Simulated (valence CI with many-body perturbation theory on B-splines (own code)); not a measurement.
Values are calculated unless marked as measured or tabulated.
Level structure of Fl X

Method: valence CI with perturbative core correlation (CI+MBPT): five valence electrons over a frozen Dirac-Fock core [Rn] 5f14, radial functions for each j: 7 s, 7 p, 8 d, 6 f, 4 g, 1 h, with the one-electron correlation potential Σ1 (screened to all orders), the two-electron term Σ2, the three-electron term Σ3, Breit, model QED; selected single and double excitations, second order for the rest, scaled by the run's own slope (own B-spline code, finite nucleus).

No measured levels were compared; by estimate terms of the open shell hold to 2 to 4 % of their energy, and close levels can change places. Core correlation moves these levels by up to 16000 cm⁻¹, and in measured spectra 5 to 20 % of such shifts remained as error; rates that hang on mixing are uncertain with them. Among the levels kept, up to 850 cm⁻¹ of a level comes from second order outside the variational space, and about a tenth of that is noise between levels of different J, which matters for small intervals. Only levels of the ground parity were solved; by the run's estimate the other parity begins above the list, which can be wrong where configurations are misplaced. The start configuration was taken from a lighter ion of the sequence.

Levels 1 to 45 of 50, with energies above the lowest level, (6d3/2^4 6d5/2) J=5/2. "Leading %" is the weight of the configuration and term that name the level; weights of strongly mixed levels are sums over their largest components and can fall short. In the jj column 3d3/2^4 stands for four electrons in 3d with j = 3/2.

```
No.  Configuration  Term     J  E (cm⁻¹)  Leading %  Second component      g               Leading jj
  1            6d5    4P   5/2       0.0         28       20 % 6d5 2D  1.381     6d3/2^4 6d5/2 (90 %)
  2            6d5    6S   5/2     32211         38       23 % 6d5 2F  1.331   6d3/2^3 6d5/2^2 (85 %)
  3            6d5    4G   7/2     44853         35       22 % 6d5 4D  1.169   6d3/2^3 6d5/2^2 (97 %)
  4            6d5    4D   3/2     45825         42       30 % 6d5 4P  1.205   6d3/2^3 6d5/2^2 (96 %)
  5            6d5    2H  11/2     48431         40       38 % 6d5 4G  1.123   6d3/2^3 6d5/2^2 (97 %)
  6            6d5    4G   9/2     51715         34       27 % 6d5 2G  1.148   6d3/2^3 6d5/2^2 (94 %)
  7            6d5    4D   5/2     53156         33       26 % 6d5 2D  1.148   6d3/2^3 6d5/2^2 (88 %)
  8            6d5    4P   1/2     54420         44       25 % 6d5 2S  1.802   6d3/2^3 6d5/2^2 (83 %)
  9            6d5    2F   7/2     59438         38       31 % 6d5 2G  1.081   6d3/2^3 6d5/2^2 (94 %)
 10            6d5    2D   3/2     72051         56       23 % 6d5 4F  0.793   6d3/2^3 6d5/2^2 (79 %)
 11            6d5    2D   5/2     76979         30       27 % 6d5 6S  1.284   6d3/2^2 6d5/2^3 (83 %)
 12            6d5    4D   7/2     84665         51       38 % 6d5 4G  1.221   6d3/2^2 6d5/2^3 (96 %)
 13            6d5    2I  11/2     87590         51       46 % 6d5 4G  1.088   6d3/2^2 6d5/2^3 (97 %)
 14            6d5    4G   9/2     88353         56       37 % 6d5 2G  1.150   6d3/2^2 6d5/2^3 (93 %)
 15            6d5    4D   1/2     89062         73       14 % 6d5 2S  0.555   6d3/2^2 6d5/2^3 (92 %)
 16            6d5    4P   3/2     92638         50       34 % 6d5 4F  1.169   6d3/2^2 6d5/2^3 (94 %)
 17            6d5    2F   5/2     93447         42       26 % 6d5 4D  1.002   6d3/2^2 6d5/2^3 (92 %)
 18            6d5    2I  13/2     94219         99                    1.076   6d3/2^2 6d5/2^3 (99 %)
 19            6d5    2G   7/2    101340         56       36 % 6d5 2F  1.001   6d3/2^2 6d5/2^3 (96 %)
 20            6d5    2H   9/2    101510         51       47 % 6d5 4F  1.113   6d3/2^2 6d5/2^3 (98 %)
 21            6d5    4F   5/2    102980         63       23 % 6d5 2D  1.049   6d3/2^2 6d5/2^3 (95 %)
 22         6d4.7s    4P   1/2    104370         44    29 % 6d4.7s 6D  2.497        6d3/2^4 7s (84 %)
 23            6d5    2D   3/2    105410         86        6 % 6d5 4D  0.855   6d3/2^2 6d5/2^3 (78 %)
 24            6d5    4P   1/2    108860         34       32 % 6d5 2P  1.831   6d3/2^2 6d5/2^3 (72 %)
 25            6d5    2G   7/2    110040         43       33 % 6d5 2F  1.047   6d3/2^2 6d5/2^3 (91 %)
 26            6d5    2G   9/2    118680         74       13 % 6d5 2H  1.107   6d3/2^2 6d5/2^3 (92 %)
 27            6d5    4P   5/2    129040         30       18 % 6d5 2D  1.296     6d3/2 6d5/2^4 (70 %)
 28            6d5    2P   3/2    130500         66       25 % 6d5 2D  1.190   6d3/2^2 6d5/2^3 (88 %)
 29            6d5    2D   5/2    135030         52       27 % 6d5 2F  1.120   6d3/2^2 6d5/2^3 (62 %)
 30         6d4.7s    6D   3/2    135070         62    27 % 6d4.7s 4P  1.741  6d3/2^3 6d5/2 7s (86 %)
 31            6d5    2F   7/2    138870         31       28 % 6d5 4F  1.188     6d3/2 6d5/2^4 (95 %)
 32            6d5    2D   3/2    140820         27       27 % 6d5 4D  1.011     6d3/2 6d5/2^4 (89 %)
 33            6d5    2H  11/2    143020         57       26 % 6d5 2I  1.074     6d3/2 6d5/2^4 (97 %)
 34            6d5    2G   9/2    147910         54       17 % 6d5 2H  1.118     6d3/2 6d5/2^4 (90 %)
 35         6d4.7s    6D   5/2    148530         55    12 % 6d4.7s 4D  1.472  6d3/2^3 6d5/2 7s (74 %)
 36         6d4.7s    2P   1/2    151250         36    31 % 6d4.7s 4D  1.199  6d3/2^3 6d5/2 7s (82 %)
 37            6d5    2D   5/2    152060         64       20 % 6d5 2F  1.121     6d3/2 6d5/2^4 (80 %)
 38         6d4.7s    6D   7/2    152090         22    20 % 6d4.7s 4F  1.180  6d3/2^3 6d5/2 7s (67 %)
 39         6d4.7s    4F   9/2    153050         33    18 % 6d4.7s 6D  1.245  6d3/2^3 6d5/2 7s (87 %)
 40            6d5    2G   7/2    154300         42       25 % 6d5 2F  1.074     6d3/2 6d5/2^4 (71 %)
 41            6d5    2P   1/2    161510         57       28 % 6d5 2S  1.192     6d3/2 6d5/2^4 (80 %)
 42         6d4.7s    4H   7/2    161860         28    16 % 6d4.7s 2G  1.016  6d3/2^3 6d5/2 7s (85 %)
 43         6d4.7s    4D   3/2    163880         34    25 % 6d4.7s 4F  0.963  6d3/2^3 6d5/2 7s (86 %)
 44         6d4.7s    4G   5/2    167130         32    13 % 6d4.7s 2F  0.927  6d3/2^3 6d5/2 7s (86 %)
 45            6d5    2D   3/2    176880         70       15 % 6d5 2P  0.872     6d3/2 6d5/2^4 (87 %)
```

Where two levels of one J and parity lie close, their mixing, g and order are uncertain.

The ionisation energy to 6d4 3P_0 of the next ion comes out as 137.59 eV. All 50 levels together are meant to be complete up to 193400 cm⁻¹.

Cost: the calculation behind this needed 11 min of wall time on one thread of Intel Xeon at 2.3 GHz. The host was shared with other jobs.
